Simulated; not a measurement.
Values are calculated unless marked as measured or tabulated.
Ac4+, configuration [Hg] 6p4.5 6d0.5 (fractional occupations, a model configuration). Level of theory: scalar-relativistic Kohn-Sham, LDA (Slater exchange, VWN5 correlation), spin-polarised, spherical densities, point nucleus; open shells are filled with parallel spins first (spin-orbit coupling, left out, can overturn this in heavy ions) (a radial shooting solver on a logarithmic mesh with Libxc functionals).

Normalised radial functions P(r) = r R(r), r in bohr:

r           6p up
0.002224   0.0069
0.002589   0.0088
0.00299    0.0110
0.00348    0.0140
0.004052   0.0177
0.004717   0.0223
0.005491   0.0280
0.006393   0.0351
0.007442   0.0436
0.008664   0.0538
0.01009    0.0658
0.01174    0.0796
0.01367    0.0950
0.01591    0.1115
0.01853    0.1282
0.02157    0.1437
0.02511    0.1559
0.02923    0.1620
0.03403    0.1588
0.03961    0.1427
0.04611    0.1109
0.05368    0.0620
0.0625    -0.0024
0.07218   -0.0724
0.08403   -0.1454
0.09782   -0.2020
0.1139    -0.2243
0.1326    -0.1972
0.1543    -0.1146
0.1797     0.0132
0.2092     0.1573
0.2435     0.2740
0.2835     0.3171
0.33       0.2568
0.3842     0.0954
0.4473    -0.1268
0.5207    -0.3395
0.6061    -0.4651
0.7057    -0.4469
0.8215    -0.2723
0.9564     0.0206
1.113      0.3567
1.296      0.6508
1.509      0.8355
1.743      0.8810
2.029      0.8013
2.362      0.6327
2.749      0.4334
3.201      0.2551
3.726      0.1271
4.338      0.0525
5.05       0.0176
5.879      0.0046
6.844      0.0009
7.968      0.0001

6p up: eigenvalue -54.190 eV, 4 radial nodes at r = 0.0622, 0.177, 0.411, 0.947 bohr, <r> = 1.86 bohr, 90 % of the charge inside 2.64 bohr.

The run behind this took 0.3 s of wall time on one thread (processor not recorded).
